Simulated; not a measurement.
All-electron atom: Co III in [Ar] 3d7. All-electron calculation, scalar-relativistic Kohn-Sham, SCAN, spin-polarised, spherical densities, finite nucleus; open shells are filled with parallel spins first; meta-GGA in the generalised Kohn-Sham scheme; Fermi nuclear charge, rms radius 3.7875 fm. Program: a radial shooting solver on a logarithmic mesh with Libxc functionals.

Local quantities along the radius. ELF = 1/(1 + alpha^2) is the electron localisation function; alpha = (tau - tau_W)/tau_unif compares the Pauli kinetic energy density with that of the uniform gas (summed over spins). tau is taken from the large components.

| r (bohr) | ELF | alpha |
|---|---|---|
| 0.00186 | 1.000 | 0.01649 |
| 0.002365 | 1.000 | 0.01662 |
| 0.00303 | 1.000 | 0.01704 |
| 0.003852 | 1.000 | 0.01778 |
| 0.004936 | 1.000 | 0.01900 |
| 0.006275 | 1.000 | 0.02078 |
| 0.008042 | 0.999 | 0.02354 |
| 0.01022 | 0.999 | 0.02758 |
| 0.0131 | 0.999 | 0.03412 |
| 0.01665 | 0.998 | 0.04447 |
| 0.02134 | 0.996 | 0.06311 |
| 0.02713 | 0.991 | 0.09699 |
| 0.03477 | 0.972 | 0.1689 |
| 0.0442 | 0.906 | 0.3227 |
| 0.05664 | 0.686 | 0.6763 |
| 0.072 | 0.382 | 1.272 |
| 0.09226 | 0.282 | 1.596 |
| 0.1173 | 0.432 | 1.146 |
| 0.1503 | 0.702 | 0.6520 |
| 0.1911 | 0.817 | 0.4736 |
| 0.2448 | 0.766 | 0.5532 |
| 0.3113 | 0.414 | 1.189 |
| 0.3957 | 0.178 | 2.146 |
| 0.5071 | 0.419 | 1.179 |
| 0.6446 | 0.731 | 0.6059 |
| 0.826 | 0.778 | 0.5349 |
| 1.05 | 0.673 | 0.6965 |
| 1.346 | 0.413 | 1.193 |
| 1.711 | 0.166 | 2.238 |
| 2.192 | 0.050 | 4.377 |
| 2.787 | 0.012 | 9.044 |
| 3.571 | 0.002 | 24.65 |

On this mesh the ELF has minima near r = 0.092, 0.40 bohr, which separate the shells, and maxima near 0.22 (0.82), 0.73 (0.78).

Time and hardware: the run behind this took 0.18 s (wall time) on one thread (processor not recorded).
